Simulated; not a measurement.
Intended: C₂H₆N, doublet, geometry from GFN2-xTB, CCSD/3-21G.

The program was given this input:
Input:
```yaml
crystal:
  periodic: [false, false, false]
  atoms:
    - {symbol: C, position_ang: [1.21038693, -0.06406637, -0.15447247]}
    - {symbol: N, position_ang: [-0.03444764, 0.29146863, -0.69345432]}
    - {symbol: C, position_ang: [-1.17764586, 0.09419832, 0.09441112]}
    - {symbol: H, position_ang: [1.69188543, -0.78651789, -0.82594247]}
    - {symbol: H, position_ang: [1.17367087, -0.48123491, 0.86338227]}
    - {symbol: H, position_ang: [1.86282087, 0.81854994, -0.16149219]}
    - {symbol: H, position_ang: [-0.98869500, -0.34877932, 1.08415297]}
    - {symbol: H, position_ang: [-1.88247399, -0.53875757, -0.45942133]}
    - {symbol: H, position_ang: [-1.68933161, 1.05710944, 0.22084392]}
basis:
  gaussian:
    orbitals: 3-21G.json
magnetization: {spin_polarized: true, initial_magnetization: 1}
correlation: {method: ccsd}
scf:
  occupations: {method: fixed}
```
The basis file holds 3-21G in the JSON format of the Basis Set Exchange.

What the program printed (banner, timings and long lists left out):

```
Error: invalid value for `basis.gaussian`: such a run doesn't read scf.occupations; remove what it names
```

Question: Why isn't this the intended calculation, and what should change?

Answer: A plane-wave key was typed in a Gaussian-basis run. The program stops before any SCF cycle: `Error: invalid value for 'basis.gaussian': such a run doesn't read scf.occupations; remove what it names`. Mend: drop it.
```diff
 correlation: {method: ccsd}
-scf:
-  occupations: {method: fixed}
```
The mended run converges to -133.17307 Eh.
